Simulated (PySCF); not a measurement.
**A series of derivatives of FC1C[SiH2]C=C[SiH2]1**

Parent skeleton `[F:1][CH:2]1[CH2:3][SiH2:4][CH:5]=[CH:6][SiH2:7]1`; one hydrogen on atom 3 is replaced by X. Hydrogens on one atom are averaged.

Non-relativistic, rapidly exchanging positions averaged, a single conformation, no solvent. GFN2-xTB geometry; shieldings: GIAO PBE0/pcSseg-1; PySCF 2.14.0 with density-fitted response routines.

Chemical shifts δ = σref − σ; 19F (170.95 ppm) vs CFCl3; 13C (186.93 ppm), 29Si (349.16 ppm), 1H (31.72 ppm) vs TMS, all at this level.

Q: Order these by the shift of C6, most shielded first.
A. X = C2H5
B. X = CH=NH
C. X = CN
D. X = CH2OH

A: D (148.1 ppm), B (149.7 ppm), C (152.7 ppm), A (154.7 ppm).

Q: Order these by the shift of H(C2), most shielded first.
A. X = ethynyl
B. X = CH2OCH3
C. X = CH2SiH3
D. X = vinyl

A: B (4.99 ppm), D (5.26 ppm), C (5.43 ppm), A (5.55 ppm).

Q: Order these by the shift of Si7, most shielded first.
A. X = vinyl
B. X = CH2SiH3
C. X = C2H5
D. X = C(S)CH3

A: C (-61.4 ppm), A (-58.8 ppm), B (-56.1 ppm), D (-54.1 ppm).

Unscaled 19F shifts against computed CFCl3 carry errors that often reach 10 to 50 ppm.

Run times: 9 timed runs behind this (PBE0/pcSseg-1 NMR shielding; inputs of 17 to 23 atoms) needed 43 to 82 s of wall time each (median 67 s), on one thread of Arm Neoverse N1 or Arm Neoverse V1. The hosts were shared, so the times are rough.
